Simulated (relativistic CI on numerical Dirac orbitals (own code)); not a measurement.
# What each ingredient does to the levels of Ds5+

Base calculation: Dirac-Coulomb-Breit CI, separate exchange-only KLI orbitals for each configuration, QED by a radiative potential, valence Slater integrals scaled by 0.85, P86 correlation energy added to each configuration.

Configuration list (outside the closed core [Xe] 4f14 5d10 5f14): 6s2.6p6.6d5, 6s2.6p6.6d4.7s, 6s2.6p6.6d4.7p, 6s2.6p6.6d4.6f, 6s2.6p6.6d3.7s.7p, 6s2.6p6.6d4.6g, 6s2.6p6.6d4.8s, 6s2.6p6.6d4.7d, 6s2.6p5.6d6, 6s2.6p6.6d4.8p, 6s2.6p6.6d3.6f.7s, 6s2.6p6.6d4.7f, 6s2.6p6.6d4.9s, 6s2.6p6.6d4.8d, 6s2.6p6.6d4.5g, 6s2.6p6.6d4.9p, 6s2.6p6.6d3.5g.6f, 6s.6p6.6d6, 6s2.6p6.6d3.7s2, 6s2.6p6.6d2.7s2.7p, 6s2.6p6.6d2.6f.7s2, 6s2.6p6.6d2.6g.7s2, 6s2.6p6.6d2.7s2.8s, 6s2.6p6.6d2.7s2.7d, 6s2.6p6.6d3.7p2, 6s2.6p6.6d2.7s.7p2, 6s2.6p6.6d2.7p3, 6s2.6p6.6d2.6f.7p2, 6s2.6p6.6d2.6g.7p2, 6s2.6p6.6d2.7p2.8s, 6s2.6p6.6d2.7p2.7d. Double excitations out of closed p, d and f shells are left out; levels of such configurations are missing from the list, as are those of other unlisted configurations, and high levels can miss mixing partners.

The lowest level and the first level of each name with at least 55 % of one term (blank where a level has no safe partner in the second run):

```csv
Level,Base (cm⁻¹),Shift (cm⁻¹)
6s2.6p6.6d5 6S_5/2,0.0,0.0
6s2.6p6.6d4.7s 6D_3/2,43983.7,+13.5
6s2.6p6.6d5 2I_11/2,47185.3,+810.7
6s2.6p6.6d5 2I_13/2,52321.1,+858.8
6s2.6p6.6d4.7s 6D_5/2,52408.4,+195.5
6s2.6p6.6d4.7s 4H_11/2,81799.1,+458.7
6s2.6p6.6d4.7s 4H_13/2,84834.8,+372.8
6s2.6p6.6d5 2P_1/2,93038.5,+1180.9
6s2.6p6.6d4.7s 4D_1/2,93254.9,+341.1
```

At this charge configurations can still be misplaced by up to about 7 % of their energy. Levels and lines within the n = 5 or 6 shells can be off by up to 10 % or somewhat more, and those that change n by about 2 %, since core polarisation is missing.

**Question.** One thing was changed in a second run, which moved the levels as shown. Which?
A. configuration mixing switched off
B. non-relativistic limit
C. QED terms removed
D. Breit term removed
E. no correlation estimate

**Answer.** D. Breit term removed. The Breit term mainly narrows fine-structure intervals, so removing it widens them.

LS names give the leading component of a level, which can be under half, so a name can repeat, a term be missing and a line seem to break the LS rules.

Run times: of two timed runs behind this, the shorter took 15 s of wall time and the longer 16 s, on one thread of AMD EPYC 7B13 (Zen 3). The hosts were shared with other jobs, which can slow a run.
